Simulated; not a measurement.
A set of 12 reactions (ligand exchange), with CCSD(T)/CBS values in kJ/mol:

```json
{"reaction": "`[SiH3][CH2][InH2]` + `O[SiH3]` → `[SiH3][O][InH2]` + `C[SiH3]`", "ΔE": "-73.1"}
{"reaction": "`CO[SiH](O)C=O` + HCl → `O=C[SiH](O)Cl` + CH₃OH", "ΔE": "6.3"}
{"reaction": "`BB[SiH2]O` + `N=C(O)Cl` → `BOC(=N)Cl` + `B[SiH2]O`", "ΔE": "-66.8"}
{"reaction": "`[OH][InH][B](Cl)Cl` + H–F → `FB(Cl)Cl` + `[OH][InH2]`", "ΔE": "-127.6"}
{"reaction": "`B[Se][SiH2]F` + NH₃ → `N[SiH2]F` + `B[SeH]`", "ΔE": "-11.4"}
{"reaction": "`C[SiH2]N[SiH](O)O` + `[NH2][GeH3]` → `O[SiH](O)[NH][GeH3]` + `C[SiH2]N`", "ΔE": "-1.2"}
{"reaction": "`CN([SiH2]O)[SiH2]Cl` + `[SiH3][SiH2]S` → `O[SiH2]S[SiH2][SiH3]` + `CN[SiH2]Cl`", "ΔE": "-8.6"}
{"reaction": "`O[SiH2][Si](O)(Cl)Cl` + H–F → `O[SiH2][Si](F)(Cl)Cl` + H₂O", "ΔE": "-31.0"}
{"reaction": "`O[Si](O)(O)[O][Sn]([F])([O][Si](O)(O)O)[O][Si](O)(O)O` + H–F → `O[Si](O)(O)[O][Sn]([F])([F])[O][Si](O)(O)O` + `O[Si](O)(O)O`", "ΔE": "-2.3"}
{"reaction": "`C[CH2][AlH][SiH3]` + HBr → `C[CH2][AlH][Br]` + SiH₄", "ΔE": "-173.0"}
{"reaction": "`[BH2][AlH][N](C)[SiH3]` + H–F → `C[N]([SiH3])[AlH][F]` + BH₃", "ΔE": "-214.3"}
{"reaction": "`OC[SiH](O)[SiH3]` + `O[SiH3]` → `O[SiH]([SiH3])O[SiH3]` + CH₃OH", "ΔE": "-139.2"}
```

Calculated with an electronic-structure code (gas phase, PBE0-D4/def2-TZVP geometries, no zero-point term in ΔE). CCSD(T)/CBS is the MP2 limit (def2-TZVPP, def2-QZVPP) plus CCSD(T) − MP2 in def2-TZVPP, frozen cores. This one scheme is used for every species. DFT in def2-TZVPP. B3LYP here is the variant with VWN-RPA as its local correlation; programs differ in this. Elements past krypton have def2 core potentials. For Br, Ge, In, Se, Sn outer-core shells are correlated without core-valence functions, which leaves a few kJ/mol of doubt a bond. Scalar relativity is left out up to krypton. Each species was taken in one conformer, which may not be the lowest. Close contacts that the SMILES don't draw, and that count in the energies: H···B 1.34 Å in `BB[SiH2]O`; Sn···O 2.39 Å in `O[Si](O)(O)[O][Sn]([F])([F])[O][Si](O)(O)O`.

Problem. Give the mean, mean absolute and largest difference (level minus CCSD(T)/CBS, kJ/mol) for: PBE-D4, r2SCAN-D4, PBE0-D4, ωB97X-V, B2PLYP, PBE, r2SCAN, PBE0, B3LYP, HF/def2-TZVPP, SCS-MP2/def2-TZVPP, CCSD/def2-TZVPP, CCSD(T)/def2-TZVPP, HF/CBS(def2). (An estimate is asked.)

Solution. The program gave:
```json
{"level": "PBE-D4", "mean": "6.4", "mean absolute": "10.8", "largest": "37.6"}
{"level": "r2SCAN-D4", "mean": "-1.4", "mean absolute": "6.6", "largest": "23.3"}
{"level": "PBE0-D4", "mean": "3.6", "mean absolute": "7.8", "largest": "22.5"}
{"level": "ωB97X-V", "mean": "-3.5", "mean absolute": "4.5", "largest": "-19.2"}
{"level": "B2PLYP", "mean": "-6.3", "mean absolute": "6.4", "largest": "-17.7"}
{"level": "PBE", "mean": "3.4", "mean absolute": "12.1", "largest": "36.2"}
{"level": "r2SCAN", "mean": "-2.4", "mean absolute": "7.6", "largest": "23.2"}
{"level": "PBE0", "mean": "0.9", "mean absolute": "9.1", "largest": "21.4"}
{"level": "B3LYP", "mean": "-8.1", "mean absolute": "8.7", "largest": "-24.9"}
{"level": "HF/def2-TZVPP", "mean": "-21.4", "mean absolute": "22.8", "largest": "-96.9"}
{"level": "SCS-MP2/def2-TZVPP", "mean": "-4.6", "mean absolute": "5.9", "largest": "-19.5"}
{"level": "CCSD/def2-TZVPP", "mean": "-3.0", "mean absolute": "5.2", "largest": "-22.1"}
{"level": "CCSD(T)/def2-TZVPP", "mean": "-0.1", "mean absolute": "3.5", "largest": "-8.8"}
{"level": "HF/CBS(def2)", "mean": "-22.4", "mean absolute": "24.0", "largest": "-97.3"}
```

The largest T1 diagnostic in the set is 0.017, for `[OH][InH2]` (customary mark 0.02).

CCSD(T)/CBS is a level of theory with its own doubt, and the functionals carry their triple-zeta basis error, so these figures describe this set and don't rank the functionals.

Wall times of runs on species here (2 to 26 atoms): PBE-D4/def2-TZVPP single point (43 runs), 0.2 to 14 s each on 2 to 11 threads, plus one NVIDIA H100 GPU for 6 of the runs; r2SCAN-D4/def2-TZVPP single point (43 runs), 0.45 to 13 s each on 2 to 11 threads, plus one NVIDIA H100 GPU for 6 of the runs; wB97X-V/def2-TZVPP single point (43 runs), 0.4 to 17 s each on 2 to 11 threads, plus one NVIDIA H100 GPU for 6 of the runs; MP2/def2-QZVPP single point (30 runs), 3 to 39 s each on 2 to 11 threads, plus one NVIDIA H100 GPU for 7 of the runs; CCSD(T)/def2-TZVPP single point (43 runs), 0.25 s to 25 min each on 2 to 11 threads, plus one NVIDIA H100 GPU for 8 of the runs; PBE0-D4/def2-TZVP vibrational analysis (30 runs), 0.8 s to 4.1 min each on 2 to 4 threads, plus one NVIDIA H100 GPU for one of the runs. They ran on various AMD EPYC, Arm Neoverse and Intel Xeon processors (where recorded). Some hosts and some GPUs were shared, so the times are rough. The program was a development build.
